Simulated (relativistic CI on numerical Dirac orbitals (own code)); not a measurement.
Level scheme of Ds80+

These numbers are calculated, not measured: Dirac-Coulomb-Breit CI, orbitals from a KLI potential per configuration, model QED (radiative potential, 1s self-energy scaled to tabulated hydrogen-like ionisation energies), unscaled Slater integrals (own radial code, finite nucleus).

Configurations in the expansion (outside the closed core [Ar]): 3d¹⁰4s², 3d¹⁰4s4p, 3d¹⁰4p², 3d¹⁰4s4d, 3d¹⁰4s4f, 3d¹⁰4d², 3d¹⁰4f², 3d¹⁰4p4d, 3d¹⁰4p4f, 3d¹⁰4d4f, 3d¹⁰4s5s, 3d¹⁰4s5p, 3d¹⁰4s5d, 3d¹⁰4s5f, 3d¹⁰4s5g, 3d¹⁰4s6s, 3d⁹4s²4p, 3d¹⁰4s6p, 3d¹⁰4s6d, 3d¹⁰4s6f, 3d⁹4s²4d, 3d¹⁰4s7s, 3d⁹4s²4f, 3d⁹4s²5s, 3d⁹4s²5p, 3d⁹4s²5d. Double excitations out of closed p, d and f shells are left out; levels of such configurations are missing from the list, as are those of other unlisted configurations, and high levels can miss mixing partners. These lack a partner that the ground configuration has and come out too high: 3d⁹4s²4p, 3d⁹4s²4d, 3d⁹4s²4f, 3d⁹4s²5s, 3d⁹4s²5p.

| No. | Configuration | Term | J | E (Ry) | % | Landé g | jj configuration (%) |
| --- | --- | --- | --- | --- | --- | --- | --- |
| 1 | 3d¹⁰4s² | ¹S | 0 | 0.000 | 100 |  | closed (100) |
| 2 | 3d¹⁰4s4p | ³P° | 0 | 13.335 | 100 |  | 4s 4p1/2 (100) |
| 3 | 3d¹⁰4s4p | ³P° | 1 | 14.439 | 69 | 1.322 | 4s 4p1/2 (100) |
| 4 | 3d¹⁰4p² | ³P | 0 | 30.232 | 67 |  | 4p1/2^2 (100) |
| 5 | 3d¹⁰4s4p | ³P° | 2 | 77.682 | 100 | 1.484 | 4s 4p3/2 (100) |
| 6 | 3d¹⁰4s4p | ¹P° | 1 | 79.766 | 69 | 1.144 | 4s 4p3/2 (100) |
| 7 | 3d¹⁰4p² | ³P | 1 | 93.560 | 100 | 1.488 | 4p1/2 4p3/2 (100) |
| 8 | 3d¹⁰4p² | ¹D | 2 | 93.705 | 63 | 1.146 | 4p1/2 4p3/2 (96) |
| 9 | 3d¹⁰4s4d | ³D | 1 | 99.227 | 100 | 0.486 | 4s 4d3/2 (100) |
| 10 | 3d¹⁰4s4d | ³D | 2 | 99.969 | 66 | 1.100 | 4s 4d3/2 (96) |
| 11 | 3d¹⁰4s4d | ³D | 3 | 110.921 | 100 | 1.319 | 4s 4d5/2 (100) |
| 12 | 3d¹⁰4s4d | ¹D | 2 | 112.001 | 66 | 1.046 | 4s 4d5/2 (99) |
| 13 | 3d¹⁰4p4d | ³F° | 2 | 113.241 | 75 | 0.748 | 4p1/2 4d3/2 (100) |
| 14 | 3d¹⁰4p4d | ³D° | 1 | 115.597 | 51 | 0.818 | 4p1/2 4d3/2 (100) |
| 15 | 3d¹⁰4p4d | ³P° | 2 | 126.246 | 48 | 1.276 | 4p1/2 4d5/2 (100) |
| 16 | 3d¹⁰4p4d | ³F° | 3 | 126.351 | 46 | 1.095 | 4p1/2 4d5/2 (98) |
| 17 | 3d¹⁰4s4f | ³F° | 2 | 132.565 | 100 | 0.655 | 4s 4f5/2 (100) |
| 18 | 3d¹⁰4s4f | ³F° | 3 | 132.797 | 68 | 1.042 | 4s 4f5/2 (98) |
| 19 | 3d¹⁰4s4f | ³F° | 4 | 136.251 | 100 | 1.237 | 4s 4f7/2 (100) |
| 20 | 3d¹⁰4s4f | ¹F° | 3 | 136.924 | 66 | 1.018 | 4s 4f7/2 (97) |
| 21 | 3d¹⁰4p4f | ³G | 3 | 147.197 | 73 | 0.811 | 4p1/2 4f5/2 (100) |
| 22 | 3d¹⁰4p4f | ³F | 2 | 148.087 | 45 | 0.875 | 4p1/2 4f5/2 (100) |
| 23 | 3d¹⁰4p4f | ³D | 3 | 151.401 | 54 | 1.190 | 4p1/2 4f7/2 (100) |
| 24 | 3d¹⁰4p4f | ³G | 4 | 151.552 | 42 | 1.071 | 4p1/2 4f7/2 (100) |
| 25 | 3d¹⁰4p² | ³P | 2 | 158.112 | 66 | 1.315 | 4p3/2^2 (100) |
| 26 | 3d¹⁰4p² | ¹S | 0 | 159.232 | 67 |  | 4p3/2^2 (100) |
| 27 | 3d¹⁰4p4d | ³D° | 2 | 178.498 | 52 | 1.041 | 4p3/2 4d3/2 (100) |
| 28 | 3d¹⁰4p4d | ³P° | 0 | 178.915 | 100 |  | 4p3/2 4d3/2 (100) |
| 29 | 3d¹⁰4p4d | ³P° | 1 | 179.077 | 56 | 1.075 | 4p3/2 4d3/2 (100) |
| 30 | 3d¹⁰4p4d | ³F° | 3 | 179.136 | 52 | 1.065 | 4p3/2 4d3/2 (99) |
| 31 | 3d¹⁰4p4d | ³F° | 4 | 189.280 | 100 | 1.236 | 4p3/2 4d5/2 (100) |
| 32 | 3d¹⁰4p4d | ¹D° | 2 | 190.078 | 44 | 1.211 | 4p3/2 4d5/2 (100) |
| 33 | 3d¹⁰4p4d | ³D° | 3 | 191.424 | 67 | 1.210 | 4p3/2 4d5/2 (99) |
| 34 | 3d¹⁰4p4d | ¹P° | 1 | 191.921 | 62 | 1.067 | 4p3/2 4d5/2 (100) |
| 35 | 3d¹⁰4d² | ³F | 2 | 199.417 | 69 | 0.775 | 4d3/2^2 (100) |
| 36 | 3d¹⁰4d² | ³P | 0 | 200.688 | 64 |  | 4d3/2^2 (100) |
| 37 | 3d¹⁰4d² | ¹G | 4 | 210.439 | 47 | 1.027 | 4d3/2 4d5/2 (58) |
| 38 | 3d¹⁰4d² | ³F | 3 | 210.440 | 68 | 1.044 | 4d3/2 4d5/2 (68) |
| 39 | 3d¹⁰4d² | ³P | 2 | 211.060 | 34 | 1.061 | 4d3/2 4d5/2 (70) |
| 40 | 3d¹⁰4d² | ³P | 1 | 211.691 | 100 | 1.487 | 4d3/2 4d5/2 (100) |
| 41 | 3d¹⁰4d² | ³F | 3 | 211.845 | 32 | 0.999 | 4p3/2 4f5/2 (67) |
| 42 | 3d¹⁰4p4f | ³D | 2 | 212.222 | 34 | 0.984 | 4p3/2 4f5/2 (71) |
| 43 | 3d¹⁰4p4f | ³D | 1 | 212.258 | 100 | 0.489 | 4p3/2 4f5/2 (100) |
| 44 | 3d¹⁰4p4f | ³G | 4 | 213.150 | 35 | 1.065 | 4p3/2 4f5/2 (54) |
| 45 | 3d¹⁰4p4f | ³G | 5 | 215.321 | 100 | 1.187 | 4p3/2 4f7/2 (100) |
| 46 | 3d¹⁰4p4f | ³D | 3 | 215.422 | 42 | 1.140 | 4p3/2 4f7/2 (99) |
| 47 | 3d¹⁰4p4f | ³F | 4 | 215.531 | 56 | 1.145 | 4p3/2 4f7/2 (88) |
| 48 | 3d¹⁰4p4f | ¹D | 2 | 216.481 | 57 | 1.043 | 4p3/2 4f7/2 (97) |
| 49 | 3d¹⁰4d² | ³F | 4 | 223.082 | 73 | 1.174 | 4d5/2^2 (97) |
| 50 | 3d¹⁰4d² | ¹D | 2 | 223.422 | 48 | 1.185 | 4d5/2^2 (99) |
| 51 | 3d¹⁰4d² | ¹S | 0 | 224.570 | 63 |  | 4d5/2^2 (99) |
| 52 | 3d¹⁰4s5s | ³S | 1 | 224.984 | 100 | 1.985 | 4s 5s (100) |
| 53 | 3d¹⁰4s5s | ¹S | 0 | 225.974 | 100 |  | 4s 5s (100) |
| 54 | 3d¹⁰4d4f | ³H° | 4 | 231.433 | 83 | 0.823 | 4d3/2 4f5/2 (100) |
| 55 | 3d¹⁰4d4f | ³F° | 2 | 232.013 | 58 | 0.821 | 4d3/2 4f5/2 (100) |
| 56 | 3d¹⁰4s5p | ³P° | 0 | 232.648 | 100 |  | 4s 5p1/2 (100) |
| 57 | 3d¹⁰4s5p | ³P° | 1 | 232.750 | 67 | 1.317 | 4s 5p1/2 (99) |
| 58 | 3d¹⁰4d4f | ³G° | 3 | 232.997 | 72 | 0.816 | 4d3/2 4f5/2 (99) |
| 59 | 3d¹⁰4d4f | ³D° | 1 | 233.812 | 44 | 0.876 | 4d3/2 4f5/2 (99) |
| 60 | 3d¹⁰4d4f | ³G° | 4 | 235.831 | 39 | 1.059 | 4d3/2 4f7/2 (99) |
| 61 | 3d¹⁰4d4f | ³F° | 3 | 236.268 | 49 | 1.137 | 4d3/2 4f7/2 (99) |
| 62 | 3d¹⁰4d4f | ³H° | 5 | 236.431 | 65 | 1.029 | 4d3/2 4f7/2 (97) |
| 63 | 3d¹⁰4d4f | ³P° | 2 | 236.808 | 55 | 1.298 | 4d3/2 4f7/2 (100) |
| 64 | 3d¹⁰4d4f | ³G° | 4 | 243.923 | 58 | 1.008 | 4d5/2 4f5/2 (99) |
| 65 | 3d¹⁰4d4f | ³F° | 3 | 244.173 | 45 | 1.032 | 4d5/2 4f5/2 (99) |
| 66 | 3d¹⁰4d4f | ³D° | 2 | 244.316 | 50 | 0.992 | 4d5/2 4f5/2 (98) |
| 67 | 3d¹⁰4d4f | ¹H° | 5 | 244.805 | 45 | 1.038 | 4d5/2 4f5/2 (94) |
| 68 | 3d¹⁰4d4f | ³P° | 1 | 244.938 | 55 | 1.052 | 4d5/2 4f5/2 (100) |
| 69 | 3d¹⁰4d4f | ³P° | 0 | 245.001 | 100 |  | 4d5/2 4f5/2 (100) |
| 70 | 3d¹⁰4d4f | ³H° | 6 | 246.978 | 100 | 1.154 | 4d5/2 4f7/2 (100) |

Energies count from the lowest computed level; ° marks odd parity. Filled j subshells are mostly left out of the jj labels.

The mean weight of the leading LS term, summed over parents, in these 70 levels is 68 %, and that of the leading jj configuration (from the same eigenvectors) 96 %, so jj coupling describes them better and the LS labels are nominal.

At this charge energies of transitions that change n are usually good to better than 1 %, and those within a shell (Δn = 0) to a few per cent.

LS names give the leading component of a level, which can be under half, so a name can repeat, a term be missing and a line seem to break the LS rules.

Run time: the calculation behind this took 1.8 s of wall time on one thread of Arm Neoverse V2. The host was shared with other jobs, which can slow a run.
